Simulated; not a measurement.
Reactions of `[NH2][Al]([Cl])[Cl]`.

Isolated molecules relaxed with PBE0-D4/def2-TZVP; ΔE leaves out vibrations. CBS: MP2 limit from def2 TZ/QZ plus the TZ coupled-cluster correction, frozen cores. This one scheme is used for every species. Functionals use def2-TZVPP. Elements past krypton have def2 core potentials. For I outer-core shells are correlated without core-valence functions, which leaves a few kJ/mol of doubt a bond. Each species was taken in one conformer, which may not be the lowest.

```json
{"reaction": "`[NH2][Al]([Cl])[Cl]` + `N=C=O` → `O=C=[N][Al]([Cl])[Cl]` + NH₃", "PBE-D4 (kcal/mol)": "-8.8"}
{"reaction": "`[NH2][Al]([Cl])[Cl]` + H–F → `[F][Al]([Cl])[Cl]` + NH₃", "PBE-D4 (kcal/mol)": "-18.4"}
{"reaction": "`[NH2][Al]([Cl])[Cl]` + H₂O → `[OH][Al]([Cl])[Cl]` + NH₃", "PBE-D4 (kcal/mol)": "-8.9"}
{"reaction": "`[NH2][Al]([Cl])[Cl]` + HI → `[Cl][Al]([Cl])[I]` + NH₃", "PBE-D4 (kcal/mol)": "-12.6"}
```

(1) Give the CCSD(T)/CBS values in the same order. (Best estimate.)

Largest T1 diagnostic: 0.018, for `N=C=O`.

Results:

(1) The program gave: -10.3, -18.8, -8.8, -12.8 kcal/mol.

Wall-clock times of runs on species here (2 to 6 atoms): PBE0-D4/def2-TZVPP single point (10 runs), 0.15 to 3.6 s each; PBE0-D4/def2-TZVP vibrational analysis (10 runs), 0.8 to 69 s each. They ran on 2 to 4 threads of various AMD EPYC, Arm Neoverse and Intel Xeon processors (where recorded). Some hosts were shared, so the times are rough. The program was a development build.
